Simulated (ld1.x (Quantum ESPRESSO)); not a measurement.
# plutonium (Pu): one change to a TM semilocal potential, before and after

plutonium (Pu), norm-conserving Troullier–Martins (semilocal form), made with ld1.x (Quantum ESPRESSO) 7.5 (PBE, scalar-relativistic). Core [Rn], reference 5f6 6d0 7s2 7p0. Waves: 7s (bound): rc 3.45 bohr; 6d (bound, empty): rc 2.60 bohr; 5f (bound): rc 1.55 bohr; 7p (bound, empty): rc 3.75 bohr. Local part: the p channel. Core correction: Bessel-smoothed model core inside 1.30 bohr.

Change: core [Xe] 4f14 5d10, valence charge 16; reference 5f6 6s2 6p6 6d0 7s2 7p0; waves now 6s (bound): rc 1.95 bohr; 6p (bound): rc 2.55 bohr; 6d (bound): rc 3.35 bohr; 5f (bound): rc 1.60 bohr; local potential the f channel; core correction none.

Cutoffs: the cutoffs (Ry, on a coarse ladder) from which the occupation-weighted sum of valence levels, in a spherical-Bessel basis at the reference potential, stays within 10 and 1 mRy of its value at 400 Ry; they do not see the model core or the augmentation charge, which bear on the density cutoff. Errors are all-electron minus pseudo energies relative to the spin-unpolarised reference configuration.

**Question.** What does the change do?

**Answer.** The potential gets softer (110 Ry and 140 Ry → 100 Ry and 120 Ry); the miss of the reference levels goes from 0.00 to 0.38 eV; the number of tests that count goes from 7 to 0; neither file shows a bound ghost at the reference potential, the only one tested. In the semilocal form every listed channel keeps its own potential, so the choice of the local channel does not act on these tests. It acts once the file is put into the separable form. A semilocal file is local in each channel, so a ghost entry of none says nothing of the separable form that plane-wave codes build from it. Several settings change at once here, so the effects cannot be laid on one of them.

| quantity | base | changed |
| --- | --- | --- |
| cutoff, loose | 110 Ry | 100 Ry |
| cutoff, tight | 140 Ry | 120 Ry |
| bound ghosts | none | none |
| largest miss of a reference level, eV | 0.00 | 0.38 |
| tests counted (converged, no solver errors) | 7 of 7 | 0 of 7 |

Changed file: Tests not counted: all (the test run did not reproduce the reference configuration, from which every error is measured).

Of two timed runs behind this, the shorter took 2.8 s of wall time and the longer 7.3 s, on one thread (processor not recorded).
